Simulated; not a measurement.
Reaction (ligand exchange at a B–C bond): `B/C(O)=C/C` + `N=CCl` → `B/N=C\Cl` + `C/C=C/O`

Program: an electronic-structure code. Geometries: PBE0-D4/def2-TZVP. ΔE: electronic, gas phase. CCSD(T)/CBS adds triple-zeta CCSD(T) − MP2 to the extrapolated MP2 energy (def2 sets, frozen cores). This one scheme is used for every species. Double bonds are as drawn, so ΔE can hold a change between cis and trans. DFT in def2-TZVPP. Each species was taken in one conformer, which may not be the lowest.

```csv
level,ΔE (eV)
B2PLYP,-0.90
MP2/CBS(def2),-0.83
```

Q: What does CCSD(T)/CBS give? (Estimate.)

A: the program gave: -0.80 eV. The listed levels differ from it by -0.10, -0.03 eV.

Largest T1 diagnostic among the species: 0.014.

From PBE to PBE0 (25 % exact exchange), in def2-TZVPP and without D4, ΔE moves by +0.04 eV.

CCSD(T)/CBS has its own doubt, a few kJ/mol and more with outer-core shells, so smaller differences from it don't rank the levels.

Wall times of runs on species here: PBE0-D4/def2-TZVP vibrational analysis (3 runs), 28 to 83 s each. They ran on 2 threads of various Arm Neoverse and Intel Xeon processors. Shared hosts; development build.
